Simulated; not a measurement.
CH$_{2}$NO, doublet, at a GFN2-xTB geometry.

The input:
Input:
```yaml
crystal:
  periodic: [false, false, false]
  atoms:
    - {symbol: N, position_ang: [-1.08420812, 0.03469576, -0.00352205]}
    - {symbol: C, position_ang: [0.16954069, -0.37867263, 0.00597592]}
    - {symbol: O, position_ang: [1.21907875, 0.20488536, 0.00041512]}
    - {symbol: H, position_ang: [-1.34378385, 1.02225370, -0.01859874]}
    - {symbol: H, position_ang: [-1.83663339, -0.63217112, 0.00407662]}
basis:
  gaussian:
    orbitals: 6-31G__.json
magnetization: {spin_polarized: true, initial_magnetization: 1}
correlation: {method: rpa}
```
The basis file holds 6-31G** in the JSON format of the Basis Set Exchange, with Cartesian d shells (six functions each). RPA starts from a Hartree–Fock reference and leaves the three 1s core orbitals uncorrelated.

Task: Give the SCF-reference <S^2> at the level RPA/6-31G** in the program.

Result: 0.761

Task: Predict the number of basis functions from RPA/6-31G**.

Result: 55

Task: Give the total energy at the level RPA/6-31G**.

Result: -168.8113 Eh
